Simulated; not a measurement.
The europium ion Eu2+, 61 electrons, occupied as [Xe] 4f6.5 6p0.5 (fractional occupations, a model configuration). All-electron calculation, Dirac Kohn-Sham, Wu-Cohen GGA, spin-unpolarised, spherical densities, finite nucleus; open shells are shared between the two j in proportion to 2j + 1; Fermi nuclear charge, rms radius 5.1115 fm. Program: a radial shooting solver on a logarithmic mesh with Libxc functionals.

Spin-orbit splittings of the eigenvalues, e(l+1/2) - e(l-1/2), with zeta = 2 splitting/(2l+1) and mean radii in bohr:

[
 {"shell": "2p", "occ.": "6", "splitting (eV)": "648.1", "zeta (eV)": "432.0", "<r> j=l-1/2": "0.07907", "<r> j=l+1/2": "0.08580"},
 {"shell": "3p", "occ.": "6", "splitting (eV)": "132.1", "zeta (eV)": "88.05", "<r> j=l-1/2": "0.2388", "<r> j=l+1/2": "0.2517"},
 {"shell": "3d", "occ.": "10", "splitting (eV)": "28.74", "zeta (eV)": "11.50", "<r> j=l-1/2": "0.2236", "<r> j=l+1/2": "0.2276"},
 {"shell": "4p", "occ.": "6", "splitting (eV)": "29.24", "zeta (eV)": "19.49", "<r> j=l-1/2": "0.5787", "<r> j=l+1/2": "0.6080"},
 {"shell": "4d", "occ.": "10", "splitting (eV)": "5.253", "zeta (eV)": "2.101", "<r> j=l-1/2": "0.6471", "<r> j=l+1/2": "0.6576"},
 {"shell": "4f", "occ.": "6.5", "splitting (eV)": "0.6497", "zeta (eV)": "0.1856", "<r> j=l-1/2": "0.9071", "<r> j=l+1/2": "0.9202"},
 {"shell": "5p", "occ.": "6", "splitting (eV)": "4.018", "zeta (eV)": "2.679", "<r> j=l-1/2": "1.527", "<r> j=l+1/2": "1.616"},
 {"shell": "5d", "occ.": "0", "splitting (eV)": "0.3448", "zeta (eV)": "0.1379", "<r> j=l-1/2": "2.357", "<r> j=l+1/2": "2.402"},
 {"shell": "6p", "occ.": "0.5", "splitting (eV)": "0.5197", "zeta (eV)": "0.3464", "<r> j=l-1/2": "4.124", "<r> j=l+1/2": "4.310"}
]

Run time: the run behind this needed 0.2 s of wall time on one thread (processor not recorded).
